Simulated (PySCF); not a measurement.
PySCF input (TPSSh/def2-TZVPD):

```python
from pyscf import gto, scf, dft

mol = gto.M(
    atom='''
    C    -2.03777160   -0.16937816    0.02863602
    C    -0.80155869    0.24959402   -0.78959506
    C     0.41194753   -0.59836031   -0.56218718
    C     1.40738607   -0.23961307    0.32359163
    O     1.50773531    0.79975492    1.04096261
    H    -2.32798233   -1.19876945   -0.20612753
    H    -2.90571636    0.47960169   -0.16174131
    H    -1.80316366   -0.12924215    1.09445665
    H    -0.54746423    1.27900230   -0.51459585
    H    -1.08846548    0.26583824   -1.85317233
    H     0.49335769   -1.55348122   -1.07510310
    H     2.23753221   -0.99444365    0.38591000
    ''',
    basis='def2-tzvpd',
    charge=-1,
    spin=0,
    verbose=4,
)

mf = dft.RKS(mol, xc='tpssh').density_fit(auxbasis='def2-universal-jkfit')
mf.grids.level = 3
mf.conv_tol = 1e-9
mf.max_cycle = 100
mf.max_memory = 1500
mf.kernel()
if not mf.converged:
    mf = mf.newton()
    mf.kernel(mf.make_rdm1())
mf.analyze()
```

End of the output:

```
Extra cycle  E= -231.966670728799  delta_E= 8.76e-11  |g|= 2.87e-05  |ddm|= 0.000154
converged SCF energy = -231.966670728799
**** SCF Summaries ****
Total Energy =                        -231.966670728799272
Nuclear Repulsion Energy =             163.820665508408524
One-electron Energy =                 -646.037570449613781
Two-electron Energy =                  250.250234212405957
Two-electron Coulomb Energy =          283.411960008552342
DFT Exchange-Correlation Energy =      -33.161725796146385
HOMO-LUMO gap [eV] =                     2.839488618515178
**** MO energy ****
MO #1   energy= -18.7813186548266  occ= 2
MO #2   energy= -9.94613932316629  occ= 2
MO #3   energy= -9.94141837403787  occ= 2
MO #4   energy= -9.93482439530113  occ= 2
MO #5   energy= -9.87641091369359  occ= 2
MO #6   energy= -0.740017069081794 occ= 2
MO #7   energy= -0.583678003280088 occ= 2
MO #8   energy= -0.492441318017484 occ= 2
MO #9   energy= -0.41693167906169  occ= 2
MO #10  energy= -0.301905862654003 occ= 2
MO #11  energy= -0.275172011870087 occ= 2
MO #12  energy= -0.238567168907833 occ= 2
MO #13  energy= -0.222438510765843 occ= 2
MO #14  energy= -0.187578457844168 occ= 2
MO #15  energy= -0.170990472797752 occ= 2
MO #16  energy= -0.152337828661295 occ= 2
MO #17  energy= -0.129673412336403 occ= 2
MO #18  energy= -0.120112417468261 occ= 2
MO #19  energy= -0.00105342296883038 occ= 2
MO #20  energy= 0.0302214416888624 occ= 2
MO #21  energy= 0.134570724611393  occ= 0
MO #22  energy= 0.15839209771773   occ= 0
MO #23  energy= 0.163948927748118  occ= 0
MO #24  energy= 0.168319717799851  occ= 0
MO #25  energy= 0.197259914215378  occ= 0
MO #26  energy= 0.210385965965164  occ= 0
MO #27  energy= 0.215012338421231  occ= 0
MO #28  energy= 0.22470659821208   occ= 0
MO #29  energy= 0.229969402207154  occ= 0
MO #30  energy= 0.238953306884359  occ= 0
MO #31  energy= 0.251073630167453  occ= 0
MO #32  energy= 0.258539381912722  occ= 0
MO #33  energy= 0.260721315784681  occ= 0
MO #34  energy= 0.27742761117761   occ= 0
MO #35  energy= 0.287781313541804  occ= 0
MO #36  energy= 0.298651011887215  occ= 0
MO #37  energy= 0.312280119541566  occ= 0
MO #38  energy= 0.321952323546512  occ= 0
MO #39  energy= 0.333399140905181  occ= 0
MO #40  energy= 0.338054416243396  occ= 0
MO #41  energy= 0.358038960250812  occ= 0
MO #42  energy= 0.362629286887599  occ= 0
MO #43  energy= 0.368340876390752  occ= 0
MO #44  energy= 0.377677119221328  occ= 0
MO #45  energy= 0.382753007581531  occ= 0
MO #46  energy= 0.390812237029806  occ= 0
MO #47  energy= 0.398667172513727  occ= 0
MO #48  energy= 0.405597254564783  occ= 0
MO #49  energy= 0.412244927537655  occ= 0
MO #50  energy= 0.417913358992799  occ= 0
MO #51  energy= 0.420037930518406  occ= 0
MO #52  energy= 0.431973310415669  occ= 0
MO #53  energy= 0.444913369486141  occ= 0
MO #54  energy= 0.451032165699905  occ= 0
MO #55  energy= 0.460975872392208  occ= 0
MO #56  energy= 0.464539781071895  occ= 0
MO #57  energy= 0.470040465841836  occ= 0
MO #58  energy= 0.479001832601435  occ= 0
MO #59  energy= 0.488432653392376  occ= 0
MO #60  energy= 0.493565271749009  occ= 0
MO #61  energy= 0.500593994788641  occ= 0
MO #62  energy= 0.507025770679484  occ= 0
MO #63  energy= 0.519642881857994  occ= 0
MO #64  energy= 0.522420988662278  occ= 0
MO #65  energy= 0.537505154668037  occ= 0
MO #66  energy= 0.545443552019172  occ= 0
MO #67  energy= 0.54736377639949   occ= 0
MO #68  energy= 0.556222830697056  occ= 0
MO #69  energy= 0.561246364318457  occ= 0
MO #70  energy= 0.575020985850321  occ= 0
MO #71  energy= 0.577241398155103  occ= 0
MO #72  energy= 0.588412031360559  occ= 0
MO #73  energy= 0.593549800401731  occ= 0
MO #74  energy= 0.607865517736209  occ= 0
MO #75  energy= 0.616266342496075  occ= 0
MO #76  energy= 0.626394938501846  occ= 0
MO #77  energy= 0.639590133651591  occ= 0
MO #78  energy= 0.658001760722451  occ= 0
MO #79  energy= 0.663688726048867  occ= 0
MO #80  energy= 0.666543562349604  occ= 0
MO #81  energy= 0.689445639037191  occ= 0
MO #82  energy= 0.702637852068316  occ= 0
MO #83  energy= 0.720561027488673  occ= 0
MO #84  energy= 0.72966502265524   occ= 0
MO #85  energy= 0.743678809685189  occ= 0
MO #86  energy= 0.759325167128271  occ= 0
MO #87  energy= 0.762009758736688  occ= 0
MO #88  energy= 0.773096788623233  occ= 0
MO #89  energy= 0.791455587128706  occ= 0
MO #90  energy= 0.798927260963426  occ= 0
MO #91  energy= 0.807117209397366  occ= 0
MO #92  energy= 0.812293355428334  occ= 0
MO #93  energy= 0.827741181757496  occ= 0
MO #94  energy= 0.830845376752294  occ= 0
MO #95  energy= 0.845308750152981  occ= 0
MO #96  energy= 0.849241168704742  occ= 0
MO #97  energy= 0.852862866967385  occ= 0
MO #98  energy= 0.862128762287958  occ= 0
MO #99  energy= 0.874757389023823  occ= 0
MO #100 energy= 0.891897129225001  occ= 0
MO #101 energy= 0.904615072123434  occ= 0
MO #102 energy= 0.91306710370929   occ= 0
MO #103 energy= 0.924116369306285  occ= 0
MO #104 energy= 0.94090754300438   occ= 0
MO #105 energy= 0.94904269841177   occ= 0
MO #106 energy= 0.964134534624615  occ= 0
MO #107 energy= 0.966789490459416  occ= 0
[...]
```

It need not be the lowest isomer of its formula. Whether it binds its extra electron was not tested at this geometry.
